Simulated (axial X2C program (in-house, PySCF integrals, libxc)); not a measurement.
**Density and ELF of TsF**

All values were computed with an in-house relativistic program for diatomic molecules. Two-component (2c) means X2C with spin–orbit coupling and atomic mean-field two-electron Coulomb and Gaunt terms. Basis: Ts dyall-v2z [12s14p10d6f], F dyall-v2z [5s4p1d] (cores contracted in-house); Gaussian nuclei, density fitting, unrestricted open shells. Masses: Ts 294 u (mass number), F 18.998 u.

PBE0, 2c, state Ω = 0 (closed shell); Ts at z = 0, F at z = 2.269 Å.

The maps cover the half plane through the axis: z from -2.4 to 4.2 Å along the bond, ρ from 0.15 to 2.25 Å away from it.

log10 of the density in e/bohr³:

```
 ρ\z  -2.4  -1.8  -1.2  -0.6   0.0   0.6   1.2   1.8   2.4   3.0   3.6   4.2
0.15  -3.6  -2.5  -1.3   0.1   2.1   0.1  -1.1  -0.3   0.4  -0.9  -2.3  -3.5
0.45  -3.6  -2.5  -1.4  -0.3   0.6  -0.3  -1.3  -0.6  -0.2  -1.2  -2.4  -3.6
0.75  -3.6  -2.6  -1.6  -0.7  -0.3  -0.7  -1.5  -1.2  -0.9  -1.6  -2.6  -3.8
1.05  -3.6  -2.7  -1.9  -1.2  -0.9  -1.2  -1.8  -1.7  -1.6  -2.1  -3.0  -4.1
1.35  -3.7  -2.9  -2.1  -1.6  -1.4  -1.6  -2.2  -2.3  -2.2  -2.6  -3.4  -4.6
1.65  -3.8  -3.0  -2.4  -2.0  -1.8  -2.0  -2.5  -2.7  -2.8  -3.1  -3.9  -5.1
1.95  -4.0  -3.3  -2.7  -2.3  -2.2  -2.4  -2.8  -3.1  -3.4  -3.8  -4.5  -5.8
2.25  -4.2  -3.5  -3.0  -2.7  -2.6  -2.7  -3.0  -3.5  -4.0  -4.5  -5.3  -6.5
```

Electron localisation function (collinear form, no current term, damped to 0 at low density):

```
 ρ\z  -2.4  -1.8  -1.2  -0.6   0.0   0.6   1.2   1.8   2.4   3.0   3.6   4.2
0.15  0.00  0.04  0.44  0.53  0.47  0.55  0.15  0.80  0.15  0.74  0.20  0.01
0.45  0.00  0.04  0.41  0.54  0.45  0.55  0.14  0.80  0.87  0.67  0.16  0.01
0.75  0.00  0.05  0.38  0.51  0.52  0.51  0.12  0.64  0.80  0.53  0.11  0.00
1.05  0.01  0.07  0.36  0.53  0.52  0.50  0.10  0.33  0.56  0.33  0.06  0.00
1.35  0.01  0.09  0.35  0.57  0.60  0.48  0.09  0.09  0.25  0.14  0.02  0.00
1.65  0.01  0.10  0.36  0.56  0.59  0.44  0.08  0.02  0.05  0.03  0.00  0.00
1.95  0.00  0.08  0.35  0.54  0.56  0.42  0.10  0.01  0.00  0.00  0.00  0.00
2.25  0.00  0.04  0.27  0.49  0.53  0.41  0.11  0.00  0.00  0.00  0.00  0.00
```

Occupations by symmetry block were frozen at the best pattern of an incomplete PBE0 search.

Cost: a run of the calculation behind this (2 atoms in its input) took 3.7 s of wall time on one thread of Intel Xeon at 2.3 GHz. The host was shared, so the time is rough.
